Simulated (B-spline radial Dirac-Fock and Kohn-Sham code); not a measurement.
# Magnetic form factor of the 6d shell of Sg

System: the Sg atom, [Rn] 5f14 6d4 7s2 (predicted ground configuration).

Model: relativistic Hartree-Fock (Dirac-Fock) wave functions, averaged over the configuration. Program: a B-spline atomic structure program. ⟨j_K⟩ is the integral of the 6d radial density with the spherical Bessel function j_K(4πsr), s = sin θ/λ.

| s (Å⁻¹) | ⟨j0⟩ | ⟨j2⟩ | ⟨j4⟩ |
| --- | --- | --- | --- |
| 0 | 1.0000 | 0.0000 | 0.0000 |
| 0.05 | 0.8898 | 0.0428 | 0.0009 |
| 0.1 | 0.6342 | 0.1303 | 0.0109 |
| 0.15 | 0.3674 | 0.1967 | 0.0351 |
| 0.2 | 0.1669 | 0.2161 | 0.0653 |
| 0.25 | 0.0455 | 0.1972 | 0.0904 |
| 0.3 | -0.0138 | 0.1584 | 0.1049 |
| 0.35 | -0.0334 | 0.1147 | 0.1082 |
| 0.4 | -0.0316 | 0.0749 | 0.1024 |
| 0.45 | -0.0206 | 0.0432 | 0.0908 |
| 0.5 | -0.0077 | 0.0204 | 0.0761 |
| 0.6 | 0.0114 | -0.0025 | 0.0459 |
| 0.7 | 0.0176 | -0.0062 | 0.0221 |
| 0.8 | 0.0151 | -0.0020 | 0.0072 |
| 0.9 | 0.0094 | 0.0034 | 0.0001 |
| 1 | 0.0039 | 0.0072 | -0.0019 |
| 1.1 | 0.0002 | 0.0087 | -0.0010 |
| 1.2 | -0.0017 | 0.0083 | 0.0009 |
| 1.4 | -0.0013 | 0.0048 | 0.0043 |
| 1.6 | 0.0010 | 0.0013 | 0.0052 |

Radial moments of the shell: ⟨r²⟩ = 6.407, ⟨r⁴⟩ = 81.72, ⟨r⁶⟩ = 1939 in powers of bohr.

Values without a named source are computed, but for edge energies of neutral atoms, which are taken from tables.
